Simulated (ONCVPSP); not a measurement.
# What one change does to a pseudopotential (protactinium, ONCV)

- Element: protactinium (Pa)
- Generator: ONCVPSP 4.0.1
- Type: optimised norm-conserving Vanderbilt (ONCV)
- Functional: revPBE
- Relativity: scalar-relativistic
- Frozen core: [Xe] 4f14 5d10
- Valence charge: 13
- Reference configuration: 5f2 6s2 6p6 6d1 (charge +2)
- Partial waves: 6s: rc 2.20 bohr, ncon 4, nbas 8, qcut 5.2 1/bohr, 2 projectors, debl 2.9 Ha; 6p: rc 2.20 bohr, ncon 4, nbas 9, qcut 3.6 1/bohr, 1 projector; 6d: rc 2.45 bohr, ncon 3, nbas 6, qcut 3.5 1/bohr, 1 projector; 5f: rc 1.70 bohr, ncon 4, nbas 9, qcut 11.1 1/bohr, 2 projectors, debl 0.9 Ha
- Local potential: polynomial inside 1.45 bohr (lpopt 5, dvloc0 6 Ha)
- Core correction: none

In the s channel the program set the typed energies aside and used -2.149, 0.050 Ha.

All-electron outer shells of the reference configuration (revPBE, scalar-relativistic, ld1.x):

```tsv
shell	level (eV)	outermost node (bohr)	outermost maximum (bohr)
6s	-58.47	0.80	1.39
6p	-35.15	0.91	1.65
5f	-15.02	0.45	1.11
6d	-13.91	1.10	2.31
```

Change: p: qcut 4.7.

Cutoffs: the cutoffs (Ha) at which the residual kinetic energy of the hardest occupied pseudo-wave falls to 1 and 0.1 mHa per electron; they do not see the model core or the augmentation charge, which bear on the density cutoff. Errors are all-electron minus pseudo energies relative to the spin-unpolarised reference configuration.

**Question.** How do hardness, ghosts and transferability respond?

**Answer.** The potential gets neither clearly harder nor softer (42 Ha and 53 Ha → 42 Ha and 48 Ha); the f channel sets the loose cutoff, while the largest relative change is in p, which becomes softer; the errors of the 4 common tests hardly move; neither file shows a bound ghost.

| quantity | base | changed |
| --- | --- | --- |
| cutoff, loose | 42 Ha | 42 Ha |
| cutoff, tight | 53 Ha | 48 Ha |
| loose cutoff by channel | s 10 Ha, p 14 Ha, d 4.5 Ha, f 42 Ha | s 10 Ha, p 9.2 Ha, d 4.5 Ha, f 42 Ha |
| bound ghosts | none | none |
| GHOST(+) flags under 300 eV | s at 65.6 eV | s at 65.6 eV |
| error for 5f2 6s2 6p6 6d1 7s2, meV [ΔE -18.21 eV] | +11 | +10 |
| error for 5f2 6s2 6p6 6d1 7s1, meV [ΔE -11.69 eV] | +6.4 | +6.3 |
| error for 5f2 6s2 6p6 6d0, meV [ΔE 17.80 eV] | -11 | -9.6 |
| error for 5f2 6s2 6p6 6d1.5 7s1.5, meV [ΔE -17.30 eV] | +11 | +11 |
| s: phases at 2.23 bohr within 0.05 rad from the reference energy up to (Ha; the scan ends near 5) | 2.3 | 2.3 |
| p: phases at 2.23 bohr within 0.05 rad from the reference energy up to (Ha; the scan ends near 5) | -0.2 | 0.0 |
| d: phases at 2.49 bohr within 0.05 rad from the reference energy up to (Ha; the scan ends near 5) | n/a | n/a |
| f: phases at 1.73 bohr within 0.05 rad from the reference energy up to (Ha; the scan ends near 5) | to the end of the scan | to the end of the scan |

Run times: of two timed runs behind this, the shorter took 5.8 s of wall time and the longer 6.1 s, on one thread (processor not recorded).
